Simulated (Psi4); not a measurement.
Input for Psi4:
```
memory 2 GB

molecule mol {
0 3
O     0.000000    0.000000    0.000000
}

set {
  basis 6-31g
  reference uhf
}

energy('scf')
print_variables()
```

Task: What does this run give for the number of basis functions, <S^2>?

Result: 
- number of basis functions: 9
- <S^2>: 2.003

These values belong to the state on which the SCF converged, which isn't shown to be the lowest.
